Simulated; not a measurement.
All-electron atom: Am V in [Rn] 5f5 (the NIST ground configuration). All-electron calculation, scalar-relativistic Kohn-Sham, LDA (Slater exchange, Perdew-Wang correlation), spin-polarised, spherical densities, point nucleus; open shells are filled with parallel spins first (spin-orbit coupling, left out, can overturn this in heavy ions). Program: a radial shooting solver on a logarithmic mesh with Libxc functionals.

Normalised radial functions P(r) = r R(r), r in bohr:

```
   r/bohr * 6s up, o 5f down (the largest magnitude, 1.03, reaches the edge; | marks zero, & curves that meet)
 0.000616                             o *
0.0007171                             o *
0.0008348                             o *
0.0009641                             o *
 0.001122                             o *
 0.001307                             o *
 0.001521                             o  *
 0.001771                             o  *
 0.002061                             o  *
 0.002381                             o  *
 0.002772                             o  *
 0.003227                             o   *
 0.003756                             o   *
 0.004373                             o   *
 0.005091                             o   *
 0.005879                             o   *
 0.006844                             o  *
 0.007968                             o  *
 0.009276                             o  *
   0.0108                             o *
  0.01257                             o*
  0.01464                             &
   0.0169                            *o
  0.01968                           * o
  0.02291                         *   o
  0.02667                        *    o
  0.03104                        *    o
  0.03614                        *    o
  0.04174                        *    |o
  0.04859                          *  |o
  0.05657                            *|o
  0.06585                             | &
  0.07666                             |  o *
  0.08925                             |   o  *
   0.1031                             |     o *
     0.12                             |      &
   0.1397                             |  *     o
   0.1626                           * |          o
   0.1893                      *      |            o
   0.2204                   *         |            o
   0.2545                   *         |            o
   0.2963                       *     |         o
    0.345                             |*    o
   0.4016                             |o       *
   0.4675                       o     |              *
   0.5443                o            |              *
   0.6336          o                  |        *
   0.7317      o                      *
   0.8519    o            *           |
   0.9917   o   *                     |
    1.155  *  o                       |
    1.344  *     o                    |
    1.565      *     o                |
    1.807            *  o             |
    2.104                  *o         |
    2.449                      o*     |
    2.851                         o*  |
    3.319                           o*|
    3.864                            o*
    4.462                             &
    5.195                             &
    6.048                             &
     7.04                             &
```

6s up: eigenvalue -93.780 eV, 5 radial nodes at r = 0.0145, 0.0600, 0.155, 0.339, 0.729 bohr, <r> = 1.34 bohr, 90 % of the charge inside 1.90 bohr. 5f down (empty): eigenvalue -43.217 eV, 1 radial node at r = 0.408 bohr, <r> = 1.20 bohr, 90 % of the charge inside 1.88 bohr.

Timing: the run behind this needed 0.36 s (wall time) on one thread (processor not recorded).
